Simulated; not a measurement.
Problem. Species: U IV. Configuration: [Rn] 5f3 (the NIST ground configuration). All-electron calculation, Dirac Kohn-Sham, XLYP, spin-unpolarised, spherical densities, point nucleus; open shells are shared between the two j in proportion to 2j + 1. Program: a radial shooting solver on a logarithmic mesh with Libxc functionals. Some entries of the table are withheld. Estimate them.

orbital     occ.  eigenvalue (eV)  <r^2> (bohr^2)
1s1/2          2        -115874.0       0.0002613
2s1/2          2        -21657.94        0.003851
2p1/2          2        -20879.36        0.002656
2p3/2          4        -17048.20        0.003821
3s1/2          2        -5483.200             (1)
3p1/2          2        -5130.593         0.02240
3p3/2          4        -4247.820         0.02853
3d3/2          4        -3691.787         0.02141
3d5/2          6        -3512.808         0.02304
4s1/2          2        -1413.449          0.1157
4p1/2          2        -1254.843          0.1154
4p3/2          4        -1024.702          0.1431
4d3/2          4        -772.7967          0.1425
4d5/2          6        -730.5065          0.1513
4f5/2          6        -399.4949          0.1453
4f7/2          8        -388.4798          0.1496
5s1/2          2        -331.2501             (2)
5p1/2          2              (3)          0.5421
5p3/2          4              (4)          0.6725
5d3/2          4        -125.6471          0.8564
5d5/2          6        -117.5842          0.9129
6s1/2          2         -69.9864           2.403
6p1/2          2              (5)           2.990
6p3/2          4              (6)           3.842
5f5/2    1.28571         -25.8420           2.401
5f7/2    1.71429         -24.9696           2.528
6d3/2          0         -22.7466           7.328
7s1/2          0         -22.2015           12.08
6d5/2          0         -21.9588           7.824

Solution. 
(1) 3s1/2 <r^2> (bohr^2): 0.02492
(2) 5s1/2 <r^2> (bohr^2): 0.4982
(3) 5p1/2 eigenvalue (eV): -269.7870
(4) 5p3/2 eigenvalue (eV): -215.3291
(5) 6p1/2 eigenvalue (eV): -52.1235
(6) 6p3/2 eigenvalue (eV): -42.9616

Time and hardware: the run behind this took 0.32 s of wall time on one thread (processor not recorded).
